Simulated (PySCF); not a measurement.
Species: C₇H₁₂F (doublet state).
Atom-mapped SMILES: `[CH3:1][C@@H:2]1[CH:3][C@H:4]([CH2:5][F:6])[CH2:7][CH2:8]1` (hydrogens: H9, H10, H11 on C1; H12 on C2; H13 on C3; H14 on C4; H15, H16 on C5; H17, H18 on C7; H19, H20 on C8)

Geometry (GFN2-xTB, Å), atoms numbered from 1 in this order:
```xyz
20
C7H12F angstrom
C      2.2989    0.2632   -0.6449
C      1.2136   -0.4153    0.1956
C      0.1118   -0.9908   -0.6105
C     -1.2239   -0.6465   -0.0751
C     -1.9469    0.3643   -0.9847
F     -3.2208    0.5993   -0.5252
C     -0.9136   -0.0460    1.3049
C      0.4902    0.5436    1.1563
H      3.0717    0.6768   -0.0012
H      1.8706    1.0689   -1.2370
H      2.7581   -0.4540   -1.3205
H      1.7053   -1.2109    0.7796
H      0.2657   -1.5580   -1.5081
H     -1.8867   -1.5185   -0.0020
H     -2.0443   -0.0232   -2.0036
H     -1.4316    1.3287   -0.9972
H     -0.9063   -0.8409    2.0517
H     -1.6522    0.6966    1.6033
H      0.4356    1.5343    0.7018
H      0.9998    0.6390    2.1137
```

The hyperfine couplings belong to this conformer and change with its torsions.

Computed with UKS B3LYP, pcH-1 on C F H, non-relativistic, mean-field spin-orbit, GIAO (PySCF 2.14.0). One conformer (not necessarily the lowest) at the GFN2-xTB geometry, without solvent, vibrations or thermal averaging. The geometry wasn't refined by DFT: couplings that depend on bond lengths, twists or pyramidal angles can differ widely from those at the functional's own minimum. Stability of the SCF solution: not tested.

Question: Predict the first-order ENDOR lines of F6, H12, H14, H13, H16, H15, H19, H17, H20 and H9/H10/H11 under fast tumbling at B = 1215.3 mT (Q band).

Answer: ν± = |νn ± a/2|, one line for each electron-spin manifold; νn = |g_N| × 7.62259 MHz/T × B.

| nuclei | isotope | g_N | νn (MHz) | a_iso (MHz) | lower line (MHz) | upper line (MHz) |
| --- | --- | --- | --- | --- | --- | --- |
| F6 | 19F | 5.2577 | 48.71 | 20.56 | 38.43 | 58.99 |
| H12 | 1H | 5.5857 | 51.74 | 131.88 | 14.19 | 117.68 |
| H14 | 1H | 5.5857 | 51.74 | 85.69 | 8.90 | 94.59 |
| H13 | 1H | 5.5857 | 51.74 | -61.53 | 20.98 | 82.51 |
| H16 | 1H | 5.5857 | 51.74 | -4.33 | 49.58 | 53.91 |
| H15 | 1H | 5.5857 | 51.74 | -3.92 | 49.79 | 53.70 |
| H19 | 1H | 5.5857 | 51.74 | -1.91 | 50.79 | 52.70 |
| H17 | 1H | 5.5857 | 51.74 | -1.52 | 50.98 | 52.51 |
| H20 | 1H | 5.5857 | 51.74 | -0.97 | 51.26 | 52.23 |
| H9/H10/H11 | 1H | 5.5857 | 51.74 | 0.77 | 51.36 | 52.13 |

Question: Which pairs are centred on the nuclear Larmor frequency, and which on half the coupling?

Answer: Centred on νn, since |a| < 2νn: F6, H14, H13, H16, H15, H19, H17, H20 and H9/H10/H11. Centred on |a|/2 and split by 2νn: H12.

Means are taken over nuclei equivalent by connectivity, which assumes that they swap fast. The three 1H nuclei of mean +0.8 MHz run from -2.9 to 6.8 MHz in the frozen geometry.

The Mulliken spin populations are largest on C3 (+1.02), C4 (-0.08) and C2 (-0.08). C3 is the only atom above +0.15. The positive populations add up to 1.21 and the negative ones to -0.21, together 2S = 1. The angles at C3 add up to 359.9°, so it is planar; its axial dipolar tensor and the negative coupling of its proton fit spin in a p orbital normal to that plane.

Cost: the PySCF run behind this (20 atoms in its input) took 1.8 min (wall time) on one thread of Arm Neoverse V1, with a peak memory of 1 GiB. The host was shared with other jobs, which can slow a run.
